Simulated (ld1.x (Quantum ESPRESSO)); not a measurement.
Cutoff test, gallium (Ga), TM

gallium, norm-conserving Troullier–Martins (Kleinman–Bylander form), made with ld1.x (Quantum ESPRESSO) 7.5 (PBEsol, fully relativistic). Core [Ar], reference 3d10 4s2 4p1. Waves: 4p (bound): rc 1.85 bohr; 3d (bound): rc 0.75 bohr; 4s (bound): rc 1.55 bohr. Local part: the s channel. Core correction: none.

Open shells are filled in proportion to 2j + 1 (rel_dist='average').

The pseudo-atom Hamiltonian at the reference potential is diagonalised in spherical Bessel functions j_l(qr) that vanish at 20 bohr, with q² up to the cutoff. All-electron valence levels (Ry): 4p1/2 -0.1948, 4p3/2 -0.1861, 3d3/2 -1.4285, 3d5/2 -1.3945, 4s -0.6586.

Problem. How do the lowest levels (Ry) of each channel move with the cutoff, and are there ghosts?

Solution.

| cutoff (Ry) | p1/2 #1 | p3/2 #1 | d3/2 #1 | d3/2 #2 | d5/2 #1 | s #1 | f #1 | f #2 | Σ f·Δε (mRy) |
| --- | --- | --- | --- | --- | --- | --- | --- | --- | --- |
| 8 | -0.1902 | -0.1830 | 0.0503 | 0.1355 | 0.0503 | -0.6339 | 0.1030 | 0.2288 | 14633.1 |
| 18 | -0.1946 | -0.1859 | 0.0503 | 0.1355 | 0.0503 | -0.6525 | 0.1030 | 0.2288 | 14592.5 |
| 35 | -0.1948 | -0.1861 | 0.0503 | 0.1354 | 0.0502 | -0.6579 | 0.1030 | 0.2288 | 14581.3 |
| 55 | -0.1948 | -0.1861 | 0.0501 | 0.1348 | 0.0501 | -0.6583 | 0.1030 | 0.2288 | 14579.4 |
| 90 | -0.1948 | -0.1861 | 0.0496 | 0.1319 | 0.0496 | -0.6586 | 0.1030 | 0.2288 | 14573.5 |
| 140 | -0.1948 | -0.1861 | -0.2786 | 0.0529 | -0.2782 | -0.6586 | 0.1030 | 0.2288 | 11293.9 |
| 230 | -0.1948 | -0.1861 | -1.3128 | 0.0513 | -1.2837 | -0.6586 | 0.1030 | 0.2288 | 1123.8 |
| 400 | -0.1948 | -0.1861 | -1.4278 | 0.0512 | -1.3944 | -0.6586 | 0.1030 | 0.2288 | 0.0 |

Result: no extra level below or beside the all-electron valence levels (p1/2, p3/2, d3/2, d5/2, s, f tested); 10 mRy is reached at over 300 Ry and 1 mRy at over 300 Ry.

Its largest configuration-test error is -387 meV.

Cost: the run behind this needed 2.9 s on one thread (processor not recorded).
